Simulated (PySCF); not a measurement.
Job for PySCF: R-MP2/6-31G* on BFH2 (SMILES BF), a point of a bond scan (R = 4.229 Å).

```python
from pyscf import gto, scf, dft, mp
from pyscf.data.elements import chemcore

mol = gto.M(
    atom='''
    B    -0.09665943   -0.34946881   -0.56788092
    H    -1.20053317   -0.38394530   -1.01906350
    H     0.84753501   -0.89230724   -1.05482534
    F     0.51000019    1.84388796    2.99628679
    ''',
    basis='6-31g*',
    cart=True,
    charge=0, spin=0, verbose=3, max_memory=1800)
mf = scf.RHF(mol)
mf.conv_tol = 1e-8
mf.max_cycle = 100
mf.kernel()
if not mf.converged:
    mf = mf.newton().run(mf.mo_coeff, mf.mo_occ)
pt = mp.MP2(mf, frozen=chemcore(mol)).run()
```

Program output:

```
converged SCF energy = -124.928648065062
E(RMP2) = -125.234368081749  E_corr = -0.305720016686837
E(SCS-RMP2) = -125.241944045876  E_corr = -0.313295980813566
```

The run converged.

Cost: very roughly 0.4 core-seconds.
